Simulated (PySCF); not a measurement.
[Co(NCO)4]2- holds Co(II), d7, at total charge -2. The structure is a PBE0-D3(BJ)/def2-SVP, IEF-PCM water geometry optimised for multiplicity 4; coordination tetrahedral, point group C1, metal–donor distances 1.97 Å.

Method (PySCF 2.14, density fitting): CASSCF(7,5) with orbitals averaged over all microstates of the shell, strongly contracted NEVPT2 on the averaged canonical orbitals; basis x2c-TZVPall on the metal, x2c-SVPall elsewhere; spin-free X2C; IEF-PCM water; spin-orbit coupling by state interaction with the mean-field operator over all roots.

CASSCF energies above the lowest CASSCF root:

| state | CASSCF / cm⁻¹ |
| --- | --- |
| 4A2-like | 0 |
| 4T2-like | 3830 |
| 4T2-like | 3841 |
| 4T2-like | 3854 |
| 4T1-like | 6668 |
| 4T1-like | 6700 |
| 4T1-like | 6717 |
| 2E-like | 20137 |
| 2E-like | 20140 |
| 2T1-like | 20348 |
| 2T1-like | 20354 |
| 2T1-like | 20358 |
| 2A1-like | 21306 |
| 4T1-like | 22247 |
| 4T1-like | 22270 |
| 4T1-like | 22281 |
| 2T2-like | 22665 |
| 2T2-like | 22674 |
| 2T2-like | 22679 |
| 2T1-like | 26446 |
| 2T1-like | 26453 |
| 2T1-like | 26464 |

Q: How does dynamic correlation (SC-NEVPT2) move these states?

A: 
```tsv
state	NEVPT2 / cm⁻¹	shift / cm⁻¹
4A2-like	0	0
4T2-like	4667	+837
4T2-like	4682	+840
4T2-like	4696	+841
4T1-like	8072	+1404
4T1-like	8106	+1405
4T1-like	8128	+1411
2E-like	18718	-1419
2E-like	18721	-1418
2T1-like	18999	-1349
2T1-like	19007	-1346
2T1-like	19012	-1346
2A1-like	20749	-557
4T1-like	20179	-2068
4T1-like	20206	-2064
4T1-like	20218	-2062
2T2-like	22099	-566
2T2-like	22112	-561
2T2-like	22121	-558
2T1-like	24556	-1890
2T1-like	24563	-1890
2T1-like	24577	-1887
```

NEVPT2 lifts 4T2-like from 3841 to 4682 cm⁻¹; on the d shell alone such lifts tend to overshoot. Gaps between spin states lean to high spin in this active space.

Cost: the PySCF run behind this (13 atoms in its input) needed 25 s (wall time) on one thread of Arm Neoverse V2, with a peak memory of 1.1 GiB. The host was shared with other jobs, which can slow a run.
